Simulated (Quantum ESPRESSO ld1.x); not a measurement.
Species: U4+. Configuration: [Xe] 4f14 5d10 5f(up 1.5, down 1.5) 6p6 6s(up 0.5, down 0.5) (fractional occupations, a model configuration). Calculated with ld1.x of Quantum ESPRESSO 7.5: scalar-relativistic Kohn-Sham, LDA (Slater exchange, VWN5 correlation), spin-polarised, spherical densities, point nucleus.

Normalised radial functions P(r) = r R(r), r in bohr:

```
   r/bohr * 5d, o 6p, + 5f (the largest magnitude, 1.24, reaches the edge; | marks zero, & curves that meet)
0.0009782                             &
 0.001315                             &
 0.001754                             &
 0.002358                             &
 0.003145                             &
 0.004229                             &
  0.00564                             &o
 0.007583                             &o
  0.01011                             & o
   0.0136                             +*o
  0.01814                             +* o
  0.02439                             + * o
  0.03278                             +  *o
  0.04373                             +  o  *
  0.05879                             o+       *
  0.07841                          o  | +       *
   0.1054                        o    |   +    *
   0.1406                          o  |  *   +
    0.189                      *      | o      +
   0.2521              *              |      o  +
    0.339                  *          |   o +
   0.4521                        o   +|   *
   0.6079                  &          |                    *
   0.8108           +             o   |                          *
     1.09         +                   |         o         *
    1.466            +                |         *        o
    1.955                  +          |  *             o
    2.628                       +     |*       o
    3.505                           + *  o
    4.712                             &
```

5d: eigenvalue -136.49 eV, 2 radial nodes at r = 0.156, 0.427 bohr, <r> = 0.881 bohr, 90 % of the charge inside 1.28 bohr. 6p: eigenvalue -58.299 eV, 4 radial nodes at r = 0.0595, 0.169, 0.390, 0.884 bohr, <r> = 1.73 bohr, 90 % of the charge inside 2.46 bohr. 5f: eigenvalue -39.600 eV, 1 radial node at r = 0.438 bohr, <r> = 1.34 bohr, 90 % of the charge inside 2.10 bohr.

Timing: the calculation behind this took 0.99 s of wall time on one thread (processor not recorded).
